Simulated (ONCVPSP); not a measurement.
Am (Z = 95), ONCV: configuration errors across variants

Am, optimised norm-conserving Vanderbilt (ONCV), made with ONCVPSP 4.0.1 (PBE, scalar-relativistic). Core [Xe] 4f14 5d10, reference 5f6 6s2 6p6 6d1 7s2. Waves: 6s+7s: rc 2.60 bohr, ncon 5, nbas 8, qcut 4.5 1/bohr, 2 projectors; 6p: rc 2.85 bohr, ncon 4, nbas 6, qcut 3.7 1/bohr, 1 projector; 6d: rc 3.20 bohr, ncon 3, nbas 8, qcut 4.9 1/bohr, 1 projector; 5f: rc 1.20 bohr, ncon 4, nbas 8, qcut 8.8 1/bohr, 2 projectors, debl 1.6 Ha. Local part: polynomial inside 0.85 bohr (lpopt 5, dvloc0 0 Ha). Core correction: none.

All-electron excitation energies from the reference (eV): (1) 5f7 6s2 6p6 6d0 7s2 -2.649; (2) 5f7 6s2 6p6 6d0 7s1 3.743; (3) 5f7 6s2 6p6 6d0 7s0 15.619; (4) 5f7 6s2 6p6 6d0.5 7s1.5 -1.295.

4 further variants failed, have other tests or another functional or relativity, and are left out.

A true bound ghost makes a file unfit for plane-wave use even where its test errors are small: the radial tests pick states by their node count and pass the ghost by.

Errors AE − PS in meV (a dash: test not solved or not reliable):

```tsv
change	(1)	(2)	(3)	(4)	bound ghosts	GHOST(+) flags above zero
base	+1.9	+8.9	+18	+12	s, p, d	s, f
s: nproj 3	-0.5	+7.1	+17	+10	s, p, d	s, f
local potential polynomial inside 1.05 bohr (lpopt 5, dvloc0 0 Ha)	-27	-22	-13	-16	s, p, d	none
d: rc 4.76	-48	-36	-14	-23	s, p, d	s, f
d: ncon 4, nbas 9	+2.7	+9.7	+19	+12	s, p, d	s, f
s: qcut 3	+7.0	+17	+33	+18	s, p, d	s, f
s: qcut 5.5; p: qcut 4.5; d: qcut 5.9; f: qcut 10.7	-4.0	-0.5	+1.9	+6.3	s, p, d	s, f
d: rc 4.06	-11	-3.6	+7.3	+2.7	s, p, d	s, f
```

(1) Give the same row for: local potential polynomial inside 0.85 bohr (lpopt 5, dvloc0 2.5 Ha).

Answers

(1) -2.6, +4.2, +13, +7.7; bound ghosts: s, p, d; GHOST(+) flags above zero: s, f.

Timing: 8 timed runs behind this needed 6.1 to 6.7 s of wall time each (median 6.2 s), on one thread (processor not recorded).
